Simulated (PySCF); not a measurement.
System: sum formula GeH4Te4, charge 0, multiplicity 1. SMILES: [TeH][Ge]([TeH])([TeH])[TeH]
Structure (B3LYP-D3(BJ)/def2-TZVP (unnamed code) minimum search):
```xyz
9

Te     0.2770     2.0565    -1.6251
Ge    -0.0251     0.0315    -0.0413
Te    -1.7917     0.4375     1.8049
Te    -0.6988    -2.1775    -1.2153
Te     2.2576    -0.3728     1.1082
H     -1.2615     1.8766    -2.2341
H     -1.2523     1.9891     2.0724
H     -2.0144    -1.4571    -1.9383
H      3.0408    -0.4881    -0.3572
```

Dispersion corrections to the total energy (kcal/mol) from the dftd3 and dftd4 libraries through PySCF: D3(BJ) without and D4 with the three-body term, each with the damping fitted for the functional named.

```
functional  D3(BJ)      D4
----------  ------  ------
PW6B95      -10.74     [?]
CAM-B3LYP   -13.29  -11.61
B2PLYP      -13.17     [?]
BHLYP       -21.25  -21.16
HF          -64.70  -29.94
B3LYP          [?]  -19.77
BP86        -24.78  -18.39
```

Q: What belongs in the gaps?

A: 
- PW6B95, D4: -5.41
- B2PLYP, D4: -8.38
- B3LYP, D3(BJ): -22.53
